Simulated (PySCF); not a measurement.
This PySCF input asks for the NMR shieldings of SMILES C/C=C/C1=C[O][GaH2-][O+]=C1, C6H9GaO2; the geometry comes from GFN2-xTB.

```python
import basis_set_exchange as bse
import numpy as np
from pyscf import gto, dft
from pyscf.prop import nmr

atoms = """
C    -2.815398   -0.807564   -1.866691
C    -1.669703   -0.109142   -1.219207
C    -0.784093   -0.712581   -0.432251
C     0.361824   -0.108768    0.244094
C     1.066563   -0.882836    1.172081
O     2.075290   -0.528657    1.851537
Ga    2.994340    1.172039    1.887133
O     1.763413    1.794203    0.532254
C     0.792978    1.194454   -0.019355
H    -2.831512   -1.862617   -1.606430
H    -2.748725   -0.712701   -2.950303
H    -3.755911   -0.352649   -1.556906
H    -1.601261    0.948587   -1.431408
H    -0.905494   -1.771038   -0.236265
H     0.720161   -1.914533    1.333398
H     2.688866    1.882916    3.213486
H     4.382517    1.009388    1.252962
H     0.257385    1.767816   -0.786447
"""
names = dict.fromkeys(["C", "O", "Ga", "H"], "pcSseg-1")
basis = {el: gto.basis.parse(bse.get_basis(n, elements=[el], fmt="nwchem")) for el, n in names.items()}
mol = gto.M(atom=atoms, basis=basis, charge=0, verbose=0)
mf = dft.RKS(mol, xc="PBE0")
mf.grids.level = 2
mf.grids.alignment = dft.numint.BLKSIZE   # the property module wants whole blocks of grid points
mf.conv_tol = 1e-9
mf.kernel()

calc = nmr.RKS(mf)   # GIAO
C = mf.mo_coeff
Co = C[:, mf.mo_occ > 0]
resp = mf.gen_response(singlet=True, hermi=2)
def vind(x):   # induced exchange potential for any number of trial vectors
    d = np.einsum("pi,xij,qj->xpq", C, 2 * x.reshape(-1, C.shape[1], Co.shape[1]), Co, optimize=True)
    return np.einsum("xpq,pi,qj->xij", resp(d - d.transpose(0, 2, 1)), C, Co, optimize=True).ravel()
mo1, _ = nmr.rhf.solve_mo1(calc, with_cphf=vind)
sigma = calc.kernel(mo1)
for i, s in enumerate(sigma):   # ppm
    w = np.linalg.eigvalsh((s + s.T) / 2)
    print("%2d %-2s iso %8.1f  s11 %8.1f  s22 %8.1f  s33 %8.1f" % (i, mol.atom_pure_symbol(i), w.mean(), *w))
```

Question: What are the results?

Answer: 
```
 0 C  iso    164.1  s11    151.7  s22    154.8  s33    185.9
 1 C  iso     64.4  s11    -42.9  s22     67.6  s33    168.4
 2 C  iso     57.2  s11    -49.1  s22     83.3  s33    137.3
 3 C  iso     69.5  s11    -32.2  s22     80.2  s33    160.5
 4 C  iso     -6.1  s11    -95.8  s22    -14.1  s33     91.7
 5 O  iso     23.4  s11   -190.0  s22    -93.0  s33    353.1
 6 Ga iso   1493.0  s11   1290.3  s22   1371.4  s33   1817.2
 7 O  iso     15.7  s11   -222.0  s22   -107.2  s33    376.2
 8 C  iso     -4.0  s11    -98.4  s22    -19.4  s33    105.7
 9 H  iso     29.9  s11     26.5  s22     29.3  s33     34.1
10 H  iso     29.7  s11     25.7  s22     27.5  s33     35.8
11 H  iso     29.6  s11     25.7  s22     27.4  s33     35.7
12 H  iso     25.6  s11     23.0  s22     24.5  s33     29.3
13 H  iso     25.8  s11     23.5  s22     24.5  s33     29.3
14 H  iso     23.3  s11     20.1  s22     23.1  s33     26.6
15 H  iso     26.8  s11     21.2  s22     21.4  s33     37.8
16 H  iso     26.8  s11     21.2  s22     21.4  s33     37.8
17 H  iso     22.5  s11     18.4  s22     22.3  s33     26.8
```

These numbers come from an equivalent density-fitted implementation of the same equations, which agrees with the script to about 0.01 ppm for H and up to a few tenths of a ppm for heavy atoms, so last digits may differ.

Relativistic effects, spin–orbit coupling among them, are left out; they matter for Ga and for the light atoms bonded to it.

Size and cost of the density-fitted run: 222 basis functions, 99 s wall time on 1 thread of an Arm Neoverse N1, shared host; peak memory 1.1 GiB.
